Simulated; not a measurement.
**Molecular dynamics of C$_{2}$H$_{9}$AlClN**

The input (input.yaml):

```yaml
crystal:
  periodic: [false, false, false]
  atoms:
    - { symbol: Al, position_ang: [0.25933, -0.250822, 0.069892] }
    - { symbol: Cl, position_ang: [1.774166, 1.820863, 0.137831] }
    - { symbol: C, position_ang: [0.296889, -0.810569, -1.795578] }
    - { symbol: "N", position_ang: [0.601724, -1.341857, 1.433688] }
    - { symbol: H, position_ang: [0.353828, 1.667722, 0.39059] }
    - { symbol: C, position_ang: [-1.166258, 1.151068, 0.566979] }
    - { symbol: H, position_ang: [1.190609, -1.415088, -2.025754] }
    - { symbol: H, position_ang: [0.295367, 0.049793, -2.484557] }
    - { symbol: H, position_ang: [-0.585439, -1.430186, -2.034207] }
    - { symbol: H, position_ang: [1.1969, -2.161885, 1.360889] }
    - { symbol: H, position_ang: [0.444539, -1.129843, 2.414122] }
    - { symbol: H, position_ang: [-1.93736, 0.353195, 0.588837] }
    - { symbol: H, position_ang: [-1.515298, 1.876069, -0.185302] }
    - { symbol: H, position_ang: [-1.208896, 1.621541, 1.562567] }
magnetization:
  spin_polarized: true
basis:
  gaussian: { orbitals: def2-SVP }
hamiltonian:
  xc: b3lyp
  dispersion: d4
md:
  timestep: 0.5
  n_steps: 200
  ensemble: nve
  temperature: 300.0
  initial_velocities: maxwell_boltzmann
  seed: 2452
```

Run as:

```bash
$ dft run input.yaml --threads 4 --pin off --max-ram 5120MiB --backend cpu --events-out ev --progress --plain --runs-dir out
```

It starts at the highest image of a converged band. Of that band: Neighbouring images differ by up to 1.5 eV, so the band resolves the path poorly. A vibrational analysis at the climbing image gives 2 clearly imaginary modes (622i, 97i cm⁻¹): a point of higher order, so a lower path passes nearby.

Output, in part (step lines, the closing report, with atoms numbered from 0):

```
md step     0: t =     0.00 fs  T =   300.0 K  F+E_penalty+E_count = -22824.65237239 eV  E_kin = 0.465336 eV  conserved = -22824.18703639 eV  (29 SCF iters)
[... lines left out ...]
Total energy: -22825.66971686 eV, -838.8278903000 hartree
Atom 0 at     1.257167    -0.381268    -0.105547 Å, force    -2.150005     0.319057    -0.640308 eV/Å
Atom 1 at     2.096441     1.556952     0.195936 Å, force     0.388632    -0.257075    -0.305916 eV/Å
Atom 2 at    -0.053811    -0.712434    -1.746850 Å, force     0.630488     2.134038     1.579250 eV/Å
Atom 3 at     0.742087    -1.179622     1.406486 Å, force     0.592234    -0.062849     0.789947 eV/Å
Atom 4 at    -3.736729     2.568916     0.357900 Å, force    -1.120200     1.595944    -0.371535 eV/Å
Atom 5 at    -3.232892     1.708159     0.678911 Å, force     0.633903    -3.084485     0.756726 eV/Å
Atom 6 at    -0.101244    -1.706595    -2.108884 Å, force     0.113568    -1.444776    -0.540847 eV/Å
Atom 7 at     0.154820     0.001899    -2.580837 Å, force    -0.143232    -0.395168     0.393325 eV/Å
Atom 8 at    -1.074765    -0.474317    -1.316624 Å, force     0.811847    -0.046780    -0.261181 eV/Å
Atom 9 at    -0.259246    -1.257455     1.558792 Å, force    -0.168988    -0.333421    -0.214138 eV/Å
Atom 10 at     1.176103    -1.163630     2.344861 Å, force    -0.109631     0.103138    -0.793657 eV/Å
Atom 11 at    -2.921280     1.761062     1.738716 Å, force    -0.301116     0.283612    -0.083270 eV/Å
Atom 12 at    -2.273740     1.654486     0.115603 Å, force    -0.537074    -0.430942    -0.085460 eV/Å
Atom 13 at    -3.919443     0.758198     0.593852 Å, force     1.359574     1.619707    -0.222934 eV/Å
Dipole moment:    -0.047876    -0.339006     0.074074 e Å
```

The steps, from the saved trajectory:

```tsv
time (fs)	T (K)	potential energy less start (eV)	conserved less start (meV/atom)
0.0	300	0.000	0.00
3.0	195	0.166	0.21
6.0	206	0.148	0.12
9.0	194	0.166	0.12
12.0	194	0.167	0.14
15.0	213	0.137	0.14
18.0	320	-0.028	0.17
21.0	553	-0.394	-0.06
24.0	503	-0.312	0.25
27.0	721	-0.654	-0.02
30.0	762	-0.713	0.23
33.0	1076	-1.205	-0.09
36.0	1032	-1.133	0.14
39.0	1081	-1.209	0.15
42.0	1150	-1.318	0.07
45.0	1103	-1.244	0.15
48.0	1163	-1.339	-0.03
51.0	1079	-1.206	0.21
54.0	1267	-1.501	-0.05
57.0	1200	-1.392	0.26
60.0	1335	-1.605	0.05
63.0	1336	-1.607	0.08
66.0	1234	-1.446	0.12
69.0	1252	-1.477	-0.06
72.0	1171	-1.348	0.20
75.0	1253	-1.478	0.00
78.0	1099	-1.237	0.19
81.0	1086	-1.218	0.06
84.0	1065	-1.185	0.09
87.0	1027	-1.128	0.02
90.0	922	-0.964	0.05
93.0	799	-0.770	0.27
96.0	1008	-1.100	-0.10
99.0	904	-0.933	0.26
```

The run went to its last step. The conserved energy stayed within 0.32 meV per atom of its start (net change 0.13 meV per atom), so the integration is sound. The kinetic energy rose, since the run started high on the potential surface and went downhill. It ends in pieces (CH4 + CH5AlClN), so much of that is their flight and rotation, not heat. A run of 0.1 ps of so small a system gives no equilibrium averages. The orbitals stay closed-shell, which can raise the energy where a bond breaks towards radicals; this wasn't checked here.

Between its relaxed ends the band would form Al1–C6, Cl2–H5 and break Al1–Cl2, H5–C6. These pairs go: Al1–C6 2.06 → 5.01 Å, Cl2–H5 1.45 → 5.92 Å, Al1–Cl2 2.57 → 2.13 Å, H5–C6 1.62 → 1.05 Å. In the last frame they stand as before the step (other bonds may differ from the relaxed reactants and products). It ends as CH4 + CH5AlClN. Pairs count as bonded within 1.25 times the sum of covalent radii (0.12 Å more for H–H).

Last frame:

```xyz
14
Properties=species:S:1:pos:R:3
Al 1.257 -0.381 -0.105
Cl 2.096 1.557 0.196
C -0.054 -0.712 -1.747
N 0.742 -1.180 1.407
H -3.737 2.569 0.358
C -3.233 1.708 0.679
H -0.101 -1.707 -2.109
H 0.155 0.002 -2.581
H -1.075 -0.474 -1.317
H -0.259 -1.258 1.559
H 1.176 -1.164 2.345
H -2.921 1.761 1.739
H -2.274 1.655 0.116
H -3.919 0.758 0.594
```

Run time: 17 min on 4 threads of Arm Neoverse N1, on a shared host, peak memory 0.42 GiB.
